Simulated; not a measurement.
All-electron atom: neutral bohrium in [Rn] 5f14 6d5 7s2.

Method: non-relativistic Kohn-Sham, PBE, spin-polarised, spherical densities, point nucleus; open shells are filled with parallel spins first (spin-orbit coupling, left out, can overturn this in heavy ions); relativity is left out, which matters for an element this heavy; computed with a radial shooting solver on a logarithmic mesh with Libxc functionals.

Energy parts (eV):
part                       energy
total                  -999730.34
kinetic                 999558.63
electron-nucleus      -2371336.06
Hartree                 387236.93
exchange-correlation    -15189.84

Orbitals (lengths in bohr, moments of r in powers of bohr):
orbital  occ.  eigenvalue (eV)   <1/r>
1s up       1        -137469.9   106.4
1s down     1        -137469.9   106.4
2s up       1        -24585.63   25.40
2s down     1        -24585.48   25.40
2p up       3        -23907.07   25.46
2p down     3        -23906.94   25.46
3s up       1        -6513.159   10.14
3s down     1        -6513.105   10.14
3p up       3        -6169.799   10.11
3p down     3        -6169.750   10.11
3d up       5        -5527.977   10.08
3d down     5        -5527.888   10.08
4s up       1        -1780.991   4.733
4s down     1        -1780.907   4.733
4p up       3        -1613.954   4.666
4p down     3        -1613.861   4.666
4d up       5        -1300.265   4.538
4d down     5        -1300.149   4.538
4f up       7        -859.1247   4.350
4f down     7        -859.0151   4.350
5s up       1        -411.0274   2.302
5s down     1        -410.8195   2.301
5p up       3        -339.9029   2.217
5p down     3        -339.6990   2.216
5d up       5        -211.6903   2.031
5d down     5        -211.4693   2.032
5f up       7         -52.2648   1.644
5f down     7         -51.7996   1.651
6s up       1         -60.8605  0.9908
6s down     1         -58.7071   1.002
6p up       3         -39.5472  0.8913
6p down     3         -37.0437  0.9019
6d up       5          -8.3851  0.6352
6d down     0          -5.6280  0.6197
7s up       1          -4.8999  0.3435
7s down     1          -3.7962  0.3126

The highest occupied level is 7s down at -3.796 eV. The configuration is held as typed, so some empty levels lie below it. The spin density at the nucleus is -0.557 e/bohr^3 (1s -0.026, 2s -0.127, 3s -0.172, 4s 0.007, 5s 0.447, 6s -4.955, 7s 4.269). The density falls to 0.001 e/bohr^3 at r = 5.05 bohr. Spin moment in Bohr magnetons: 5. The electron density at the nucleus is 8.887e+05 e/bohr^3. Virial ratio -V/T = 2.00017.

Cost: the run behind this took 0.52 s (wall time) on one thread (processor not recorded).
